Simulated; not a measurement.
C₁₃H₁₄O₂S, SMILES CCc1ccc2cccc(S(C)(=O)=O)c2c1. Heavy atoms are numbered as in [CH3:1][CH2:2][c:3]1[cH:4][cH:5][c:6]2[cH:7][cH:8][cH:9][c:10]([S:11]([CH3:12])(=[O:13])=[O:14])[c:15]2[cH:16]1.

Calculation: B3LYP-D3(BJ)/def2-SVP.

Bond lengths of the relaxed neutral molecule (Å): C1–C2 1.535, C2–C3 1.510, C3–C4 1.422, C3–C16 1.382, C4–C5 1.375, C5–C6 1.422, C6–C7 1.421, C6–C15 1.435, C7–C8 1.376, C8–C9 1.415, C9–C10 1.380, C10–S11 1.804, C10–C15 1.432, S11–C12 1.802, S11–O13 1.470, S11–O14 1.470, C15–C16 1.422.

Task: How do the bond lengths change in the relaxed lowest triplet? (The exact figures need the calculation; the answer reports its results.)

Result: 
```json
[
 {"bond": "C1–C2", "neutral (Å)": "1.535", "triplet (Å)": "1.537"},
 {"bond": "C2–C3", "neutral (Å)": "1.510", "triplet (Å)": "1.503"},
 {"bond": "C3–C4", "neutral (Å)": "1.422", "triplet (Å)": "1.371"},
 {"bond": "C3–C16", "neutral (Å)": "1.382", "triplet (Å)": "1.451"},
 {"bond": "C4–C5", "neutral (Å)": "1.375", "triplet (Å)": "1.427"},
 {"bond": "C5–C6", "neutral (Å)": "1.422", "triplet (Å)": "1.416"},
 {"bond": "C6–C7", "neutral (Å)": "1.421", "triplet (Å)": "1.407"},
 {"bond": "C6–C15", "neutral (Å)": "1.435", "triplet (Å)": "1.449"},
 {"bond": "C7–C8", "neutral (Å)": "1.376", "triplet (Å)": "1.440"},
 {"bond": "C8–C9", "neutral (Å)": "1.415", "triplet (Å)": "1.365"},
 {"bond": "C9–C10", "neutral (Å)": "1.380", "triplet (Å)": "1.444"},
 {"bond": "C10–S11", "neutral (Å)": "1.804", "triplet (Å)": "1.785"},
 {"bond": "C10–C15", "neutral (Å)": "1.432", "triplet (Å)": "1.431"},
 {"bond": "S11–C12", "neutral (Å)": "1.802", "triplet (Å)": "1.801"},
 {"bond": "S11–O13", "neutral (Å)": "1.470", "triplet (Å)": "1.473"},
 {"bond": "S11–O14", "neutral (Å)": "1.470", "triplet (Å)": "1.473"},
 {"bond": "C15–C16", "neutral (Å)": "1.422", "triplet (Å)": "1.403"}
]
```
